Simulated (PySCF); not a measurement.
Someone meant to run PySCF with CAMB3LYP/STO-3G on HIn, charge +1, doublet, at the geometry of the source list (a state made from the parent by changing its charge; the spin is typed, not shown lowest) (all electrons, no relativity).

Input for PySCF:
```python
from pyscf import gto, scf, dft

mol = gto.Mole()
mol.atom = '''
    In    0.54800000    0.16620000   -0.80130000
    H    -0.54800000   -0.16620000    0.80130000
'''
mol.basis = 'sto-3g'
mol.charge = 1
mol.verbose = 4
mol.build()

mf = dft.UKS(mol)
mf.xc = 'camb3lyp'
mf.kernel()
```

Output, abridged:

```
Traceback (most recent call last):
  File "input.py", line 11, in <module>
  File "site-packages/pyscf/gto/mole.py", line 2604, in build
  File "site-packages/pyscf/gto/mole.py", line 2392, in nelec
RuntimeError: Electron number 49 and spin 0 are not consistent
Note mol.spin = 2S = Nalpha - Nbeta, not 2S+1
```

### Question
What went wrong, and how is it mended?

### Answer
spin was left out for an open shell. The program stops before any SCF cycle: `RuntimeError: Electron number 49 and spin 0 are not consistent`. Mend: spin=1.
```diff
 mol.charge = 1
+mol.spin = 1
 mol.build()
```
The mended run converges to -5685.33686 Eh.
